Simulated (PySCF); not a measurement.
1,1-dichlorobuta-1,3-diene (C4H4Cl2), SMILES C=CC=C(Cl)Cl. Atoms are numbered in the order given.

```xyz
10

C     -0.4643    -3.2593     0.0000
C      0.1140    -2.0460     0.0000
C     -0.6355    -0.8033     0.0000
C     -0.1073     0.4358     0.0000
Cl     1.6005     0.7537     0.0000
Cl    -1.1006     1.8587     0.0000
H     -1.5525    -3.3748     0.0000
H      0.1343    -4.1729     0.0000
H      1.2046    -1.9632     0.0000
H     -1.7273    -0.8640     0.0000
```
Charge 0, spin multiplicity 1.

Geometry: B3LYP-D3(BJ)/def2-SVP. Other conformers were not sampled.

These are PBE/def2-TZVP run with PySCF values and carry that method's errors.

ESP charges are fitted to the potential on shells at 1.4 to 2.0 van der Waals radii. Atomic charges (e):

```json
[
 {"atom": "C1", "ESP fit": "-0.53", "Mulliken": "-0.26", "Löwdin": "-0.19", "meta-Löwdin": "-0.25", "IAO": "-0.31"},
 {"atom": "C2", "ESP fit": "0.01", "Mulliken": "-0.06", "Löwdin": "-0.20", "meta-Löwdin": "-0.10", "IAO": "-0.14"},
 {"atom": "C3", "ESP fit": "0.00", "Mulliken": "-0.15", "Löwdin": "-0.21", "meta-Löwdin": "-0.14", "IAO": "-0.17"},
 {"atom": "C4", "ESP fit": "-0.16", "Mulliken": "0.10", "Löwdin": "-0.77", "meta-Löwdin": "-0.02", "IAO": "-0.06"},
 {"atom": "Cl5", "ESP fit": "0.02", "Mulliken": "-0.05", "Löwdin": "0.41", "meta-Löwdin": "-0.01", "IAO": "0.02"},
 {"atom": "Cl6", "ESP fit": "0.00", "Mulliken": "-0.05", "Löwdin": "0.40", "meta-Löwdin": "0.00", "IAO": "0.02"},
 {"atom": "H7", "ESP fit": "0.21", "Mulliken": "0.12", "Löwdin": "0.13", "meta-Löwdin": "0.12", "IAO": "0.15"},
 {"atom": "H8", "ESP fit": "0.21", "Mulliken": "0.13", "Löwdin": "0.13", "meta-Löwdin": "0.13", "IAO": "0.16"},
 {"atom": "H9", "ESP fit": "0.12", "Mulliken": "0.11", "Löwdin": "0.15", "meta-Löwdin": "0.13", "IAO": "0.16"},
 {"atom": "H10", "ESP fit": "0.13", "Mulliken": "0.12", "Löwdin": "0.16", "meta-Löwdin": "0.14", "IAO": "0.17"}
]
```

Computed Mayer and Wiberg (Löwdin basis) orders of the bonds:
| bond | Mayer | Wiberg |
|---|---|---|
| C1–C2 | 1.82 | 2.07 |
| C2–C3 | 1.13 | 1.34 |
| C3–C4 | 1.72 | 1.93 |
| C4–Cl5 | 1.18 | 1.72 |
| C4–Cl6 | 1.12 | 1.73 |
| C1–H7 | 0.95 | 0.89 |
| C1–H8 | 0.95 | 0.89 |
| C2–H9 | 0.93 | 0.81 |
| C3–H10 | 0.93 | 0.80 |
